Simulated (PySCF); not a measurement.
C4H7O2P.
Structure used (GFN2-xTB), in Å, numbered top down from 1:
```
atom  x, y, z in Å
C1     3.047    0.548   -0.704
O2     1.734    0.879   -1.103
C3     0.742    0.321   -0.407
P4    -0.879    0.623   -0.769
C5    -1.571   -0.465    0.580
C6    -3.070   -0.480    0.610
O7    -0.873   -1.087    1.342
H8     3.717    1.088   -1.372
H9     3.226   -0.527   -0.796
H10    3.233    0.856    0.329
H11    1.002   -0.345    0.415
H12   -3.430    0.538    0.753
H13   -3.438   -1.122    1.407
H14   -3.441   -0.827   -0.353
```

The closed-shell ground state was solved at several levels (PySCF, density fitting, gas phase, non-relativistic).

```csv
level,basis functions,HOMO (eV),LUMO (eV),gap (eV),dipole (D)
PBE0/def2-SVPD,206,-6.68,-1.90,4.78,1.53
CAM-B3LYP/def2-SVPD,206,-7.85,-0.78,7.07,1.47
```

(1) What might PBE0/pcSseg-1 (161 basis functions) give for the same quantities?

(2) Over all these levels, which gives the widest orbital gap and which the narrowest?

(3) How far do the dipole and the HOMO energy spread over the levels?

Results:

(1) HOMO -6.65 eV, LUMO -1.80 eV, gap 4.85 eV, dipole 1.68 D.

(2) CAM-B3LYP/def2-SVPD (range-separated hybrid) has the widest, 7.07 eV, and PBE0/def2-SVPD (global hybrid, 25 % exact exchange) the narrowest, 4.78 eV. The two share the basis. From the narrowest to the widest the HOMO moves by -1.17 eV and the LUMO by +1.12 eV.

(3) The dipole runs from 1.47 to 1.68 D (mean 1.56 D) and the HOMO from -7.85 to -6.65 eV.

One conformer stands for the species.

Wall-clock times with 14 atoms in the input: PBE0/pcSseg-1 NMR shielding, 43 s on one thread of Intel Xeon at 2.7 GHz; TDDFT PBE0/def2-SVPD, 50 s on one thread of Intel Xeon at 2.7 GHz; TDDFT CAM-B3LYP/def2-SVPD, 1.8 min on one thread (processor not recorded). Each time covers all that its run computed. Some hosts were shared with other jobs, which can slow a run.
